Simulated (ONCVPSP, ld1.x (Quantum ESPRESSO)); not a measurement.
## Pseudopotentials across the periodic table

Generated with ld1.x 7.5 (TM, RRKJ, ultrasoft, PAW), atompaw 4.2 or ONCVPSP 4.0.1. The cutoff is in Ry: for ld1.x and atompaw files where the sum of valence levels is converged to 10 mRy in a Bessel basis, for ONCV files where the hardest occupied wave has 1 mHa per electron of residual kinetic energy. The error is the largest all-electron minus pseudo excitation energy over each file’s own test configurations (ionisations up to +4, promotions, holes and added fractions of an electron), all of which were solved. The labels leave out finer settings (local radius, basis sizes, second energies), which also bear on the numbers. Spin-polarised tests are not counted. The rows are a selection from randomly drawn settings: files with unsolved tests, undetermined cutoffs or missed reference levels are left out.

A true bound ghost makes a file unfit for plane-wave use even where its test errors are small: the radial tests pick states by their node count and pass the ghost by.

| element | potential | cutoff (Ry) | largest error (meV) | bound ghosts |
| --- | --- | --- | --- | --- |
| He | ONCV, PBEsol, scalar-relativistic, rc 0.45/0.40 (sp), local smoothed, core correction no, reference 1s2, qcut 17.5/23.3, projectors 2/2 | 215 | -0.4 | none |
| Ni | ONCV, LDA (Perdew-Wang 92), non-relativistic, rc 1.05/1.05/1.60/1.40 (spdf), local smoothed, core correction yes, reference 3s2 3p6 3d8.5 4s1.5, qcut 12.9/10.5/8.4/7.5, projectors 3/2/2/2 | 112 | +20 | none |
| Bk | ONCV, PBE, scalar-relativistic, rc 2.25/2.55/2.10/1.65 (spdf), local smoothed, core correction yes, reference 5f9 6s2 6p6 7s1.5, qcut 4.5/6.2/4/10.3, projectors 2/1/1/3 | 90 | -198 | s, p, f |

Question: Fill in the row for Ru: ONCV, PBEsol, scalar-relativistic, rc 1.60/1.60/2.00 (spd), local smoothed, core correction no, reference 4s2 4p6 4d7 5s0.75, qcut 7.1/9.8/8.2, projectors 3/2/1.

Answer: cutoff 50 Ry, largest error -3.4 meV, bound ghosts: none.

Question: Fill in the row for Pu: ONCV, PBEsol, fully relativistic, rc 2.20/2.30/1.80/1.45 (spdf), local smoothed, core correction yes, reference 5f6 6s2 6p6 7s1.5 7p0.5, qcut 4.5/5/6.1/11.6, projectors 2/2/1/2.

Answer: cutoff 100 Ry, largest error +22 meV, bound ghosts: none.

Question: Fill in the row for In: TM, LDA (PZ), scalar-relativistic, rc 1.90/2.60/1.66/2.80 (spdf), local smoothed, core correction no, reference 4d10 5s2 5p0.

Answer: cutoff 80 Ry, largest error -183 meV, bound ghosts: none.

Time and hardware: 6 timed runs behind this took 2.1 to 12 s of wall time each (median 3.7 s), on one thread (processor not recorded).
